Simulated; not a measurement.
Results of a calculation; reference values are marked as such.
Po I, configuration [Hg] 6p4 (the NIST ground configuration). Level of theory: scalar-relativistic Kohn-Sham, SCAN, spin-polarised, spherical densities, finite nucleus; open shells are filled with parallel spins first (spin-orbit coupling, left out, can overturn this in heavy ions); meta-GGA in the generalised Kohn-Sham scheme; Fermi nuclear charge, rms radius 5.5628 fm (a radial shooting solver on a logarithmic mesh with Libxc functionals).

Unscreened Slater integrals over Kohn-Sham orbitals (hartree). They are taken over the spin-up orbitals.

integral      value
F0(6p,6p)   0.32647
F2(6p,6p)   0.17458
F0(6p,6s)   0.36656
G1(6p,6s)   0.22155
F0(6p,5d)   0.40823
F2(6p,5d)   0.12079
G1(6p,5d)  0.043472
G3(6p,5d)  0.037164
F0(6p,5p)   0.41769
F2(6p,5p)  0.092231
G0(6p,5p)  0.014899
G2(6p,5p)  0.020124
F0(6s,6s)   0.43204
F0(6s,5d)   0.51648
G2(6s,5d)  0.099728
F0(6s,5p)   0.53567
G1(6s,5p)  0.039558
F0(5d,5d)   0.76665
F2(5d,5d)   0.40144
F4(5d,5d)   0.26900
F0(5d,5p)   0.85104
F2(5d,5p)   0.43358
G1(5d,5p)   0.53156
G3(5d,5p)   0.33184
F0(5p,5p)   0.97589
F2(5p,5p)   0.52730

Derived for the open shells (J is the average intra-shell exchange parameter used in DFT+U). 6p: J = F2/5 = 0.03492 hartree.

Time and hardware: the run behind this took 0.41 s of wall time on one thread (processor not recorded).
